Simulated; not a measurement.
Reactions of CH8BClSi2 (`CB[SiH2][SiH2]Cl`).

Program: an electronic-structure code. Geometries: PBE0-D4/def2-TZVP. ΔE: electronic, gas phase. CBS: MP2 limit from def2 TZ/QZ plus the TZ coupled-cluster correction, frozen cores. This one scheme is used for every species. For As outer-core shells are correlated without core-valence functions, which leaves a few kJ/mol of doubt a bond. Scalar relativity is left out up to krypton. Each species was taken in one conformer, which may not be the lowest. Close contacts that the SMILES don't draw, and that count in the energies: Cl···B 2.28 Å in `B[SiH2][SiH2]Cl`.

**Question.** Order these by ΔE at CCSD(T)/CBS, lowest first. (Estimate.)
A. `CB[SiH2][SiH2]Cl` + HCl → `CB[SiH2]Cl` + `[SiH3]Cl`
B. `CB[SiH2][SiH2]Cl` → `CB[SiH3]` + `[SiH]Cl`
C. `CB[SiH2][SiH2]Cl` + `CNC` → `CBN(C)C` + `[SiH3][SiH2]Cl`
D. `CB[SiH2][SiH2]Cl` + H–F → `F[SiH2][SiH2]Cl` + `BC`
E. `CB[SiH2][SiH2]Cl` + `O[AsH][SiH3]` → `CO[AsH][SiH3]` + `B[SiH2][SiH2]Cl`
F. `CB[SiH2][SiH2]Cl` + `CO[SiH2]N` → `CO[SiH2]N[SiH2]Cl` + `CB[SiH3]`
G. `CB[SiH2][SiH2]Cl` + `[AlH3]` → `CB[SiH2][SiH2][AlH2]` + HCl
H. `CB[SiH2][SiH2]Cl` + H₂ → `CB[SiH3]` + `[SiH3]Cl`

**Answer.** C (-1.67 eV), D (-1.25 eV), A (-0.85 eV), F (-0.65 eV), H (-0.07 eV), G (+0.76 eV), E (+1.19 eV), B (+2.14 eV).

Largest T1 diagnostic: 0.014, for `CB[SiH2][SiH2][AlH2]`.

Wall times of runs on species here: PBE0-D4/def2-TZVP vibrational analysis (16 runs), 0.15 s to 13 min each. They ran on 2 to 4 threads of Arm Neoverse V1 or Arm Neoverse V2 (where recorded), plus one NVIDIA H100 GPU for one of the runs. Some shared hosts and GPUs; development build.
